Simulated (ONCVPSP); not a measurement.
# Ga (Z = 31): excitation energies, all-electron against ONCV

- Element: gallium
- Generator: ONCVPSP 4.0.1
- Type: optimised norm-conserving Vanderbilt (ONCV)
- Functional: LDA (Perdew-Zunger)
- Relativity: scalar-relativistic
- Frozen core: [Ar]
- Valence charge: 13
- Reference configuration: 3d10 4s2 4p1
- Partial waves: 4s: rc 1.50 bohr, ncon 4, nbas 8, qcut 4.5 1/bohr, 2 projectors, debl 1.9 Ha; 4p: rc 1.90 bohr, ncon 4, nbas 9, qcut 4.9 1/bohr, 2 projectors, debl 3.3 Ha; 3d: rc 1.00 bohr, ncon 4, nbas 9, qcut 12.7 1/bohr, 2 projectors, debl 3.4 Ha
- Local potential: polynomial inside 1.00 bohr (lpopt 5, dvloc0 1 Ha)
- Core correction: Teter function, fcfact 2.25, rcfact 1.1

Energies are relative to the spin-unpolarised reference configuration 3d10 4s2 4p1; without spin polarisation the order of configurations can differ from experiment. Not all tests gave a result: 1 of 4 tests not solved or not reliable.

| valence configuration | charge | ΔE all-electron (eV) | error AE − PS (meV) |
| --- | --- | --- | --- |
| 3d10 4s2 4p0 | +1 | 5.888 | -1.2 |
| 3d10 4s1 4p0 | +2 | 27.391 | -2.9 |
| 3d9 4s2 4p2 | 0 | 20.402 | -278 |

Note: ghosts flagged at negative energy: s at -76.9 eV; GHOST(+) flagged for p at 148.5 eV. A true bound ghost makes a file unfit for plane-wave use.

Timing: the ONCVPSP run behind this needed 2.9 s of wall time on one thread (processor not recorded).
